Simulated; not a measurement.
Results of a calculation; reference values are marked as such.
Task: These are the eigenvalues of the occupied orbitals of an atom or ion with whole-number occupations (Ry). Code: a radial shooting solver on a logarithmic mesh with Libxc functionals. Model: Dirac Kohn-Sham, LDA (Slater exchange, Perdew-Zunger correlation), spin-unpolarised, spherical densities, point nucleus.

1s1/2: -11606.14
2s1/2: -2291.372
2p1/2: -2216.782
2p3/2: -1687.471
3s1/2: -613.3989
3p1/2: -579.8797
3p3/2: -454.0339
3d3/2: -404.3377
3d5/2: -381.0270
4s1/2: -180.0031
4p1/2: -164.4751
4p3/2: -129.6253
4d3/2: -106.0608
4d5/2: -100.0454
4f5/2: -69.02011
4f7/2: -67.30561
5s1/2: -55.85102
5p1/2: -49.26557
5p3/2: -39.61987
5d3/2: -30.10281
5d5/2: -28.63307
6s1/2: -20.54979
6p1/2: -18.11052
5f5/2: -17.48126
5f7/2: -17.17577
6p3/2: -15.63451

Which element is it, and in what charge state? The configuration may be excited. Open shells, if any, are shared by 2j + 1.

Result: Z = 104, rutherfordium, charge +12: Rf12+ in [Rn] 5f6. The list shows which subshells hold electrons but not how many an open one holds; the 1s level, -5803.1 hartree, gives Z - s = 107.7 by -(Z - s)^2/2, which with screening and relativity narrows Z to a few neighbours, and the depths of the outer levels then fix element, charge and occupations together.

Time and hardware: the run behind this took 0.3 s on one thread (processor not recorded).
